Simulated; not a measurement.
Nudged elastic band run: Be12H2S

Input file:

```yaml
crystal:
  lattice:
    - [4.58, 0.0, 0.0]
    - [2.29, 3.966396, 0.0]
    - [0.0, 0.0, 15.58843]
  atoms:
    - { symbol: Be, position: [0.0, 0.0, 0.0641501] }
    - { symbol: Be, position: [0.5, 0.0, 0.0641501] }
    - { symbol: Be, position: [0.0, 0.5, 0.0641501] }
    - { symbol: Be, position: [0.5, 0.5, 0.0641501] }
    - { symbol: Be, position: [-0.17117212, 0.33501024, 0.17804272] }
    - { symbol: Be, position: [0.336031, 0.33507242, 0.1780835] }
    - { symbol: Be, position: [-0.16632306, 0.83271137, 0.17497586] }
    - { symbol: Be, position: [0.33558673, 0.82888742, 0.17836656] }
    - { symbol: Be, position: [-0.0007406, -0.00109677, 0.2871742] }
    - { symbol: Be, position: [0.50200175, -0.00125335, 0.28720944] }
    - { symbol: Be, position: [-0.00070337, 0.50124023, 0.28750285] }
    - { symbol: Be, position: [0.49894437, 0.50223256, 0.3023156] }
    - { symbol: S, position: [0.52129324, 0.45630781, 0.44599114] }
    - { symbol: H, position: [0.62368834, 0.67151534, 0.47646917] }
    - { symbol: H, position: [0.20052608, 0.66431942, 0.4755949] }
basis:
  ecutwfc: 420.0
kpoints:
  mp_grid: { grid: [4, 4, 1] }
hamiltonian:
  xc: pbesol
scf:
  occupations: { method: gaussian, width: 0.15 }
  lower_state_search: "off"
neb:
  images: 5
  f_tol: 0.05
  initial_path: linear
  max_iterations: 41
  constraints: [{ sites: [0, 1, 2, 3] }]
  final_atoms:
    - { symbol: Be, position: [0.0, 0.0, 0.0641501] }
    - { symbol: Be, position: [0.5, 0.0, 0.0641501] }
    - { symbol: Be, position: [0.0, 0.5, 0.0641501] }
    - { symbol: Be, position: [0.5, 0.5, 0.0641501] }
    - { symbol: Be, position: [-0.16632308, 0.33271141, 0.17497586] }
    - { symbol: Be, position: [0.33558671, 0.32888746, 0.17836656] }
    - { symbol: Be, position: [-0.17117214, 0.83501028, 0.17804272] }
    - { symbol: Be, position: [0.33603098, 0.83507246, 0.1780835] }
    - { symbol: Be, position: [-0.00070339, 0.00124027, 0.28750285] }
    - { symbol: Be, position: [0.49894435, 0.0022326, 0.3023156] }
    - { symbol: Be, position: [-0.00074062, 0.49890327, 0.2871742] }
    - { symbol: Be, position: [0.50200173, 0.49874669, 0.28720944] }
    - { symbol: S, position: [0.52129322, 0.95630785, 0.44599114] }
    - { symbol: H, position: [0.62368832, 1.17151538, 0.47646917] }
    - { symbol: H, position: [0.20052606, 1.16431946, 0.4755949] }
  order_check: true
```

Run as:

```bash
$ dft run input.yaml --threads 1 --pin off --max-ram 3072MiB --backend cpu --events-out ev --progress --plain --runs-dir out
```

Output, in part (warnings, iteration lines):

```
NEB end point (image 0): max|allowed force component| = 1.207e-2 eV/Å (the criterion of neb.relax_end_points is 1.000e-2)
NEB end point (image 6): max|allowed force component| = 1.207e-2 eV/Å (the criterion of neb.relax_end_points is 1.000e-2)
NEB iter   1: max|band force component| = 4.252e-1 eV/Å  barrier→ = 0.2841 eV  barrier← = 0.2841 eV  CI = image 3  Δτ_max = 0.1984 Å  (50 SCF iters)
NEB iter   2: max|band force component| = 3.015e-1 eV/Å  barrier→ = 0.2175 eV  barrier← = 0.2175 eV  CI = image 3  Δτ_max = 0.1994 Å  (34 SCF iters)
NEB iter   3: max|band force component| = 1.640e-1 eV/Å  barrier→ = 0.1721 eV  barrier← = 0.1721 eV  CI = image 3  Δτ_max = 0.1997 Å  (34 SCF iters)
NEB iter   4: max|band force component| = 2.038e-1 eV/Å  barrier→ = 0.1517 eV  barrier← = 0.1517 eV  CI = image 3  Δτ_max = 0.0999 Å  (33 SCF iters)
NEB iter   5: max|band force component| = 9.337e-2 eV/Å  barrier→ = 0.1455 eV  barrier← = 0.1455 eV  CI = image 3  Δτ_max = 0.2000 Å  (30 SCF iters)
NEB iter   6: max|band force component| = 1.153e-1 eV/Å  barrier→ = 0.1399 eV  barrier← = 0.1399 eV  CI = image 3  Δτ_max = 0.1002 Å  (33 SCF iters)
NEB iter   7: max|band force component| = 1.006e-1 eV/Å  barrier→ = 0.1381 eV  barrier← = 0.1381 eV  CI = image 3  Δτ_max = 0.1008 Å  (31 SCF iters)
NEB iter   8: max|band force component| = 5.600e-2 eV/Å  barrier→ = 0.1367 eV  barrier← = 0.1367 eV  CI = image 3  Δτ_max = 0.1009 Å  (30 SCF iters)
NEB iter   9: max|band force component| = 3.407e-2 eV/Å  barrier→ = 0.1351 eV  barrier← = 0.1351 eV  CI = image 3  Δτ_max = 0.0998 Å  (30 SCF iters)
NEB iter  10: max|band force component| = 2.772e-1 eV/Å  barrier→ = 0.1323 eV  barrier← = 0.1323 eV  CI = image 3  Δτ_max = 0.2000 Å  (6 SCF iters)
NEB iter  11: max|band force component| = 5.398e-2 eV/Å  barrier→ = 0.1256 eV  barrier← = 0.1256 eV  CI = image 3  Δτ_max = 0.1988 Å  (34 SCF iters)
NEB iter  12: max|band force component| = 6.036e-2 eV/Å  barrier→ = 0.1175 eV  barrier← = 0.1175 eV  CI = image 3  Δτ_max = 0.0994 Å  (31 SCF iters)
NEB iter  13: max|band force component| = 5.938e-2 eV/Å  barrier→ = 0.1129 eV  barrier← = 0.1129 eV  CI = image 3  Δτ_max = 0.0992 Å  (31 SCF iters)
NEB iter  14: max|band force component| = 5.008e-2 eV/Å  barrier→ = 0.1081 eV  barrier← = 0.1081 eV  CI = image 3  Δτ_max = 0.0990 Å  (30 SCF iters)
NEB iter  15: max|band force component| = 5.530e-2 eV/Å  barrier→ = 0.1030 eV  barrier← = 0.1030 eV  CI = image 3  Δτ_max = 0.0990 Å  (30 SCF iters)
NEB iter  16: max|band force component| = 5.603e-2 eV/Å  barrier→ = 0.0978 eV  barrier← = 0.0978 eV  CI = image 3  Δτ_max = 0.1965 Å  (30 SCF iters)
NEB iter  17: max|band force component| = 5.346e-2 eV/Å  barrier→ = 0.0880 eV  barrier← = 0.0880 eV  CI = image 3  Δτ_max = 0.1964 Å  (33 SCF iters)
NEB iter  18: max|band force component| = 1.971e0 eV/Å  barrier→ = 0.0839 eV  barrier← = 0.0839 eV  CI = image 2  Δτ_max = 0.1011 Å  (32 SCF iters)
NEB iter  19: max|band force component| = 4.580e-1 eV/Å  barrier→ = 0.0864 eV  barrier← = 0.0864 eV  CI = image 3  Δτ_max = 0.2000 Å  (31 SCF iters)
NEB iter  20: max|band force component| = 1.268e-1 eV/Å  barrier→ = 0.0861 eV  barrier← = 0.0861 eV  CI = image 3  Δτ_max = 0.0676 Å  (34 SCF iters)
NEB iter  21: max|band force component| = 6.720e-2 eV/Å  barrier→ = 0.0828 eV  barrier← = 0.0828 eV  CI = image 3  Δτ_max = 0.1036 Å  (29 SCF iters)
NEB iter  22: max|band force component| = 9.843e-2 eV/Å  barrier→ = 0.0826 eV  barrier← = 0.0826 eV  CI = image 3  Δτ_max = 0.0513 Å  (30 SCF iters)
NEB iter  23: max|band force component| = 5.371e-2 eV/Å  barrier→ = 0.0825 eV  barrier← = 0.0825 eV  CI = image 3  Δτ_max = 0.0512 Å  (29 SCF iters)
NEB iter  24: max|band force component| = 2.376e-2 eV/Å  barrier→ = 0.0822 eV  barrier← = 0.0822 eV  CI = image 3  CI's point: of a kind that is not told: the force calls were inconclusive, a negative curvature could not be distinguished from the path's own, the only one lies far off the path, or fixed occupations may fill a level only in part  Δτ_max = 0.0000 Å  (286 SCF iters)
```

The forces met the threshold. The band force fell under the threshold earlier too, but the program's further tests of the path sent the band on. By the program's own check the climbing image is of a kind that is not told: the force calls were inconclusive, a negative curvature could not be distinguished from the path's own, the only one lies far off the path, or fixed occupations may fill a level only in part (lowest curvatures found: -0.02 and -0.01 eV/Å²). Limits of this set-up: coarse k mesh, thin slab, slab without dipole correction, no dispersion correction for a molecule that may bind weakly.

Final band (atoms are numbered from 1 in the order of the input):

```json
{"image": "0", "path coordinate (Å)": "0.00", "energy (eV)": "0.000", "Be12–S13 (Å)": "2.25", "Be10–S13 (Å)": "3.27"}
{"image": "1", "path coordinate (Å)": "1.30", "energy (eV)": "0.043", "Be12–S13 (Å)": "2.44", "Be10–S13 (Å)": "3.33"}
{"image": "2", "path coordinate (Å)": "2.60", "energy (eV)": "0.078", "Be12–S13 (Å)": "3.27", "Be10–S13 (Å)": "3.53"}
{"image": "3", "path coordinate (Å)": "3.89", "energy (eV)": "0.082", "Be12–S13 (Å)": "3.63", "Be10–S13 (Å)": "3.32"}
{"image": "4", "path coordinate (Å)": "4.76", "energy (eV)": "0.075", "Be12–S13 (Å)": "3.78", "Be10–S13 (Å)": "3.13"}
{"image": "5", "path coordinate (Å)": "5.63", "energy (eV)": "0.027", "Be12–S13 (Å)": "3.41", "Be10–S13 (Å)": "2.39"}
{"image": "6", "path coordinate (Å)": "6.50", "energy (eV)": "0.000", "Be12–S13 (Å)": "3.27", "Be10–S13 (Å)": "2.25"}
```

The run took 8.2 min on 1 thread of AMD EPYC 9R14 (Zen 4) (shared host), peak memory 0.7 GiB.
